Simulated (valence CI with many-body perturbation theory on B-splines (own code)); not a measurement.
The numbers below are computed, except where a source is named.
# Ac6+: what each term of the Hamiltonian does

Method: relativistic CI+MBPT: five valence electrons over a frozen Dirac-Fock core [Xe] 4f14 5d10, radial functions for each j: 9 s, 9 p, 8 d, 6 f, 3 g, 1 h, with the one-electron correlation potential Σ1 (screened to all orders), the two-electron term Σ2, the three-electron term Σ3, Breit, model QED; selected single and double excitations, second order for the rest, scaled by the run's own slope (own B-spline code, finite nucleus).

Against measured spectra of neutral and singly charged lanthanides and actinides this method errs by a few hundred cm⁻¹ within a configuration and by up to about 5,000 between configurations. No measured levels were compared; by estimate levels hold to about 250 cm⁻¹ or 0.2 % of their energy and the worst to 1 %, as in measured heavy ions of charge 2 to 7; those with d or f electrons hold less well. Core correlation moves these levels by up to 12000 cm⁻¹, and in measured spectra 5 to 20 % of such shifts remained as error; rates that hang on mixing are uncertain with them. Among the levels kept, up to 470 cm⁻¹ of a level comes from second order outside the variational space, and about a tenth of that is noise between levels of different J, which matters for small intervals.

Each rung adds one term. CI alone is the Dirac-Coulomb CI over the frozen core; QED comes last and gives the full result, which names the levels. Energies are above (6s^2 6p1/2^2 6p3/2) J=3/2 on the same rung, in cm⁻¹. A blank means that the level has no clear partner on that rung.

Levels are named by their leading jj configuration (3d3/2^4 stands for four electrons in 3d with j = 3/2), which in mixed levels can hold well under half, so a name can repeat and another be missing. Letters in brackets count levels of one name in rising energy.

| Level | CI alone | Σ1 | Σ2 | Σ3 | Breit | QED | Full |
| --- | --- | --- | --- | --- | --- | --- | --- |
| (6s^2 6p1/2 6p3/2^2) J=3/2 | 53887 | +2249 | +1121 | +336 | -687 | +42 | 56948 |
| (6s^2 6p1/2 6p3/2^2) J=5/2 | 62455 | +2350 | +611 | +477 | -707 | +38 | 65224 |
| (6s^2 6p1/2 6p3/2^2) J=1/2 | 75791 | +2498 | +85 | +119 | -690 | +27 | 77831 |
| (5f5/2 6s^2 6p1/2^2) J=5/2 | 146318 | +6.5 | -8886 | -574 | -921 | -243 | 135701 |
| (6s^2 6p3/2^3) J=3/2 | 130955 | +4754 | +1392 | +381 | -1385 | +74 | 136171 |
| (5f7/2 6s^2 6p1/2^2) J=7/2 | 152849 | +764 | -8766 | -637 | -1054 | -214 | 142943 |
| (6s^2 6p1/2^2 6d3/2) J=3/2 | 174093 | +5751 | +867 | +322 | -242 | -150 | 180642 |
| (6s 6p1/2^2 6p3/2^2) J=5/2 | 176814 | +4902 | +3676 | +251 | -322 | -592 | 184728 |
| (5f5/2 6s^2 6p1/2 6p3/2) J=7/2 [a] | 196333 | +2247 | -7485 | +155 | -1588 | -197 | 189466 |
| (5f5/2 6s^2 6p1/2 6p3/2) J=5/2 [a] | 198174 | +2232 | -7762 | -44 | -1583 | -196 | 190821 |
| (5f5/2 6s^2 6p1/2 6p3/2) J=3/2 [a] | 203128 | +2293 | -8226 | -253 | -1575 | -196 | 195171 |
| (5f7/2 6s^2 6p1/2 6p3/2) J=9/2 [a] | 202421 | +2820 | -7309 | -309 | -1706 | -181 | 195735 |
| (5f7/2 6s^2 6p1/2 6p3/2) J=7/2 [a] | 203034 | +2829 | -7600 | -29 | -1699 | -182 | 196353 |
| (5f7/2 6s^2 6p1/2 6p3/2) J=9/2 [b] | 205138 | +2800 | -7964 | +29 | -1685 | -191 | 198127 |
| (5f7/2 6s^2 6p1/2 6p3/2) J=5/2 [a] | 206572 | +2989 | -8114 | +73 | -1723 | -178 | 199619 |
| (6s^2 6p1/2^2 6d5/2) J=5/2 | 197062 | +6148 | -724 | +321 | -370 | -277 | 202160 |
| (5f5/2 6s^2 6p1/2 6p3/2) J=5/2 [b] | 211599 | +2404 | -8401 | -216 | -1616 | -198 | 203571 |
| (5f7/2 6s^2 6p1/2 6p3/2) J=7/2 [b] | 211833 | +2965 | -8151 | -141 | -1721 | -182 | 204603 |
| (5f7/2 6s^2 6p1/2 6p3/2) J=11/2 | 211298 | +3157 | -7388 | -533 | -1751 | -172 | 204610 |
| (5f5/2 6s^2 6p1/2 6p3/2) J=3/2 [b] | 215234 | +2579 | -8560 | -222 | -1634 | -195 | 207203 |
| (5f5/2 6s^2 6p1/2 6p3/2) J=1/2 | 217490 | +2524 | -8707 | -305 | -1609 | -205 | 209188 |
| (5f7/2 6s^2 6p1/2 6p3/2) J=9/2 [c] | 218354 | +2911 | -7538 | -761 | -1728 | -192 | 211045 |
| (5f5/2 6s^2 6p1/2 6p3/2) J=7/2 [b] | 219191 | +2660 | -7965 | -811 | -1655 | -198 | 211223 |
| (6s 6p1/2^2 6p3/2^2) J=1/2 | 205241 | +5211 | +2087 | +100 | -385 | -722 | 211531 |
| (6s 6p1/2^2 6p3/2^2) J=3/2 | 206976 | +5605 | +792 | +247 | -435 | -657 | 212529 |
| (5f7/2 6s^2 6p1/2 6p3/2) J=3/2 | 223120 | +3183 | -8334 | -641 | -1730 | -179 | 215420 |
| (5f7/2 6s^2 6p1/2 6p3/2) J=5/2 [b] | 223922 | +3188 | -8018 | -1038 | -1746 | -180 | 216129 |
| (6s^2 6p1/2^2 7s) J=1/2 |  |  |  | -394 | -144 | +201 | 236593 |
| (6s^2 6p1/2 6p3/2 6d3/2) J=5/2 [a] | 230180 | +8090 | +1691 | +756 | -944 | -82 | 239691 |
| (6s^2 6p1/2 6p3/2 6d3/2) J=3/2 [a] | 230940 | +7878 | +1662 | +640 | -918 | -135 | 240066 |
| (6s^2 6p1/2 6p3/2 6d3/2) J=1/2 [a] |  |  |  | +627 | -899 | -87 | 241157 |

The middle columns are the shifts that each term adds.

(1) How does the ionisation energy move along the ladder, and which term matters most?

## Answers

(1) CI alone 79.057, + Σ1 80.475, + Σ2 80.063, + Σ3 80.006, + Breit 79.975, + QED 79.973 eV. The largest step is Σ1, 1.418 eV. NIST lists 79 ± 2 eV (theoretical).

Timing: the calculation behind this took 12 min (wall time) on one thread of Intel Xeon at 2.3 GHz. The host was shared with other jobs, which can slow a run.
